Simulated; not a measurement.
The same group exchange along the group O, S, Se, Te.

Calculated with an electronic-structure code (gas phase, PBE0-D4/def2-TZVP geometries, no zero-point term in ΔE). CCSD(T)/CBS adds triple-zeta CCSD(T) − MP2 to the extrapolated MP2 energy (def2 sets, frozen cores). This one scheme is used for every species. Elements past krypton have def2 core potentials. For Te outer-core shells are correlated without core-valence functions, which leaves a few kJ/mol of doubt a bond. One conformer a species, not always the lowest.

(1) Order these by ΔE at CCSD(T)/CBS, lowest first. (An estimate is asked.)
A. `S[Si](Cl)(Cl)Cl` + `CNC` → `CNCS` + `Cl[SiH](Cl)Cl`
B. `Cl[Si](Cl)(Cl)[TeH]` + `CNC` → `CNC[TeH]` + `Cl[SiH](Cl)Cl`
C. `O[Si](Cl)(Cl)Cl` + `CNC` → `CNCO` + `Cl[SiH](Cl)Cl`

Largest T1 diagnostic: 0.010, for `CNC[TeH]`.

Answers

(1) B (+21.1 kcal/mol), A (+25.1 kcal/mol), C (+40.2 kcal/mol).

Wall times of runs on species here: PBE0-D4/def2-TZVP vibrational analysis (8 runs), 30 s to 2.7 min each. They ran on 2 to 4 threads of various AMD EPYC and Arm Neoverse processors (where recorded). Some shared hosts; development build.
